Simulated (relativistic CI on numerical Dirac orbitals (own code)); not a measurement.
## Og63+: sensitivity of the levels to the model

Base calculation: Dirac-Coulomb-Breit CI, separate exchange-only KLI orbitals for each configuration, a model potential for QED, unscaled Slater integrals.

Configurations in the expansion (outside the closed core [Ar] 3d10): 4s²4p⁶4d¹⁰4f⁹, 4s²4p⁶4d⁹4f¹⁰, 4s²4p⁵4d¹⁰4f¹⁰, 4s²4p⁶4d¹⁰4f⁷5s², 4s4p⁶4d¹⁰4f¹⁰, 4p⁶4d¹⁰4f¹¹, 4p⁶4d¹⁰4f¹⁰5s, 4p⁶4d¹⁰4f⁹5s². Levels of other configurations are missing.

Variants: (1) configuration mixing switched off; (2) only the first 3 configurations. Shifts of the energy above 4s²4p⁶4d¹⁰4f⁹ ⁴I°15/2, in cm⁻¹, for the lowest level and the first level of each name with at least 55 % of one term (blank where a level changes its place among those of its configuration and J or its character, or is not in the variant):

```csv
Level,Base,Δ(1),Δ(2)
4s²4p⁶4d¹⁰4f⁹ ⁴I°15/2,0,0,0
4s²4p⁶4d¹⁰4f⁹ ²P°1/2,735083,+5053,+48
4s²4p⁶4d¹⁰4f⁹ ⁴M°19/2,877948,-299,-58
4s²4p⁶4d¹⁰4f⁹ ⁴P°1/2,908860,+743,-52
```

At this charge energies of transitions that change n are usually good to better than 1 %, and those within a shell (Δn = 0) to a few per cent.

Ionisation energy from the two ground configurations alone: base 4206.7 eV.

LS names give the leading component of a level, which can be under half, so a name can repeat, a term be missing and a line seem to break the LS rules.

Run times: 3 timed runs behind this took 0.8 to 1.4 s of wall time each, on one thread (processor not recorded).
